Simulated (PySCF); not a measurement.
Someone meant to run HF/6-31G, IEF-PCM(water) (PySCF) on CH9NSi2, singlet, at the geometry of the source list.

Here is a job for PySCF.
```python
from pyscf import gto, scf, solvent

mol = gto.Mole()
mol.atom = '''
    Si    1.006300   -0.487900    0.560100
    C     1.326700    1.390300    0.579300
    Si   -1.222300   -0.925000    0.073600
    N    -1.773700   -0.398900   -1.484700
    H     1.946000   -1.052100   -0.424500
    H     1.439600   -1.018900    1.860300
    H     1.098500    1.840800   -0.383600
    H     0.709800    1.884800    1.325200
    H     2.363800    1.620400    0.808400
    H    -2.146300   -0.239100    0.984300
    H    -1.526000   -2.359400    0.061900
    H    -1.390400   -0.847300   -2.302500
    H    -1.831800    0.592300   -1.657800
'''
mol.basis = '6-31g'
mol.charge = 0
mol.spin = 0
mol.verbose = 4
mol.build()

mf = scf.RHF(mol)
mf.PCM()
mf.kernel()
```

Output, abridged:

```
PySCF version 2.14.0

[INPUT] verbose = 4
[INPUT] num. atoms = 13
[INPUT] num. electrons = 50
[INPUT] charge = 0
[INPUT] spin (= nelec alpha-beta = 2S) = 0
[INPUT] symmetry False subgroup None
[INPUT] Mole.unit = angstrom
[INPUT] Symbol           X                Y                Z      unit          X                Y                Z       unit  Magmom
[INPUT]  1 Si     1.006300000000  -0.487900000000   0.560100000000 AA    1.901631399150  -0.921997376175   1.058435602369 Bohr   0.0
[INPUT]  2 C      1.326700000000   1.390300000000   0.579300000000 AA    2.507099649460   2.627286230983   1.094718343961 Bohr   0.0
[INPUT]  3 Si    -1.222300000000  -0.925000000000   0.073600000000 AA   -2.309812242056  -1.747996665223   0.139083842768 Bohr   0.0
[INPUT]  4 N     -1.773700000000  -0.398900000000  -1.484700000000 AA   -3.351807227141  -0.753811751089  -2.805676377142 Bohr   0.0
[INPUT]  5 H      1.946000000000  -1.052100000000  -0.424500000000 AA    3.677407038404  -1.988180855655  -0.802188739878 Bohr   0.0
[INPUT]  6 H      1.439600000000  -1.018900000000   1.860300000000 AA    2.720449728924  -1.925441948319   3.515457509528 Bohr   0.0
[INPUT]  7 H      1.098500000000   1.840800000000  -0.383600000000 AA    2.075864147835   3.478607850099  -0.724898941383 Bohr   0.0
[INPUT]  8 H      0.709800000000   1.884800000000   1.325200000000 AA    1.341327603216   3.561755799580   2.504265060274 Bohr   0.0
[INPUT]  9 H      2.363800000000   1.620400000000   0.808400000000 AA    4.466934613247   3.062112212245   1.527654599098 Bohr   0.0
[INPUT] 10 H     -2.146300000000  -0.239100000000   0.984300000000 AA   -4.055919181154  -0.451833516384   1.860057424409 Bohr   0.0
[INPUT] 11 H     -1.526000000000  -2.359400000000   0.061900000000 AA   -2.883722066086  -4.458619818299   0.116974047111 Bohr   0.0
[INPUT] 12 H     -1.390400000000  -0.847300000000  -2.302500000000 AA   -2.627475203595  -1.601164945344  -4.351094401811 Bohr   0.0
[INPUT] 13 H     -1.831800000000   0.592300000000  -1.657800000000 AA   -3.461600314978   1.119284783580  -3.132787969304 Bohr   0.0

nuclear repulsion = 219.68036132859
number of shells = 42
number of NR pGTOs = 172
number of NR cGTOs = 62
basis = 6-31g
ecp = {}

******** <class 'pyscf.scf.hf.RHF'> ********
method = RHF
initial guess = minao
damping factor = 0
level_shift factor = 0
DIIS = <class 'pyscf.scf.diis.CDIIS'>
diis_start_cycle = 1
diis_space = 8
diis_damp = 0
SCF conv_tol = 1e-09
SCF conv_tol_grad = None
SCF max_cycles = 50
direct_scf = True
direct_scf_tol = 1e-13
Set gradient conv threshold to 3.16228e-05
Initial guess from minao.
init E= -675.387849232863
  HOMO = -0.241881949516987  LUMO = 0.0614798756095509  gap/eV = 8.25490
cycle= 1 E= -675.237454692841  delta_E= 0.15  |g|= 0.297  |ddm|=  2.9
  HOMO = -0.347258646999111  LUMO = 0.111217997060311  gap/eV = 12.47578
cycle= 2 E= -675.268913576199  delta_E= -0.0315  |g|= 0.103  |ddm|= 0.528
  HOMO = -0.360494824337994  LUMO = 0.118175172386699  gap/eV = 13.02527
cycle= 3 E= -675.271919374485  delta_E= -0.00301  |g|= 0.0425  |ddm|= 0.147
  HOMO = -0.353913953288779  LUMO = 0.122049966813936  gap/eV = 12.95164
cycle= 4 E= -675.272433650797  delta_E= -0.000514  |g|= 0.004  |ddm|= 0.0603
  HOMO = -0.355954248052782  LUMO = 0.120819962365633  gap/eV = 12.97369
cycle= 5 E= -675.272445002372  delta_E= -1.14e-05  |g|= 0.00128  |ddm|= 0.0133
  HOMO = -0.355890666418728  LUMO = 0.120931580114947  gap/eV = 12.97499
cycle= 6 E= -675.272446744471  delta_E= -1.74e-06  |g|= 0.000428  |ddm|= 0.00533
  HOMO = -0.355917028383035  LUMO = 0.120930704342529  gap/eV = 12.97569
cycle= 7 E= -675.272446949326  delta_E= -2.05e-07  |g|= 0.000152  |ddm|= 0.00193
  HOMO = -0.355931179214958  LUMO = 0.12092029883684  gap/eV = 12.97579
cycle= 8 E= -675.2724469674  delta_E= -1.81e-08  |g|= 2.47e-05  |ddm|= 0.000589
  HOMO = -0.355927976438327  LUMO = 0.12092138591429  gap/eV = 12.97573
cycle= 9 E= -675.272446967945  delta_E= -5.45e-10  |g|= 5.29e-06  |ddm|= 9.89e-05
  HOMO = -0.355928127382344  LUMO = 0.120921440454894  gap/eV = 12.97574
Extra cycle  E= -675.27244696797  delta_E= -2.5e-11  |g|= 2.3e-06  |ddm|= 1.61e-05
converged SCF energy = -675.27244696797
```

Task: What went wrong, and how is it mended?

Result: mf.PCM() returns a new object, which wasn't kept. The run ends without an error, but with the wrong result: -675.27245 Eh against -675.28181 Eh for the correct input (5.88 kcal/mol). Mend: mf = mf.PCM().
```diff
 mf = scf.RHF(mol)
-mf.PCM()
+mf = mf.PCM()
+mf.with_solvent.method = 'IEF-PCM'
+mf.with_solvent.eps = 78.3553
 mf.kernel()
```
